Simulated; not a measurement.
Start from `C/C(BN)=C\F` and change one atom or group to get `C/[C]([GeH3])=C\F`.

PBE0-D4/def2-TZVP geometries, multiplicity 1. Each molecule was computed in one conformer, which needn't be the lowest.

Scalar relativity is left out up to krypton.

```json
{"property": "size of the dipole moment (PBE/def2-TZVPP) / D", "`C/C(BN)=C\\F`": "2.28"}
{"property": "size of the dipole moment (ωB97M-V/def2-TZVPP) / D", "`C/C(BN)=C\\F`": "2.32"}
{"property": "HOMO–LUMO gap (PBE/def2-TZVPP) / eV", "`C/C(BN)=C\\F`": "4.67"}
{"property": "HOMO–LUMO gap (PBE0/def2-TZVPP) / eV", "`C/C(BN)=C\\F`": "6.81"}
{"property": "LUMO energy (ωB97M-V/def2-TZVPP) / eV", "`C/C(BN)=C\\F`": "1.75"}
{"property": "HOMO energy (PBE0/def2-TZVPP) / eV", "`C/C(BN)=C\\F`": "-7.13"}
```

**Question.** What does the change do to each property? (Estimate.)

**Answer.** Computed: 
| property | `C/[C]([GeH3])=C\F` | shift |
| --- | --- | --- |
| size of the dipole moment (PBE/def2-TZVPP) / D | 0.68 | -1.60 |
| size of the dipole moment (ωB97M-V/def2-TZVPP) / D | 0.83 | -1.49 |
| HOMO–LUMO gap (PBE/def2-TZVPP) / eV | 5.36 | 0.69 |
| HOMO–LUMO gap (PBE0/def2-TZVPP) / eV | 7.56 | 0.75 |
| LUMO energy (ωB97M-V/def2-TZVPP) / eV | 2.30 | 0.55 |
| HOMO energy (PBE0/def2-TZVPP) / eV | -7.37 | -0.24 |

With PBE0 the HOMO falls by 0.24 eV and the LUMO rises by 0.52 eV, so the gap widens by about 0.76 eV. PBE moves the HOMO by -0.22 eV and ωB97M-V by -0.25 eV. Dipoles are sizes alone; their direction can turn.

Positive LUMOs are unbound, so they and the gaps depend on the basis.

Wall times of runs on species here (12 to 13 atoms): PBE0-D4/def2-TZVPP single point (2 runs), 3.5 to 4 s each; wB97M-V/def2-TZVPP single point (2 runs), 14 to 15 s each; PBE0-D4/def2-TZVP relaxation (2 runs), 27 to 83 s each. They ran on 4 threads of Arm Neoverse V1. The hosts were shared, and the program was a development build.
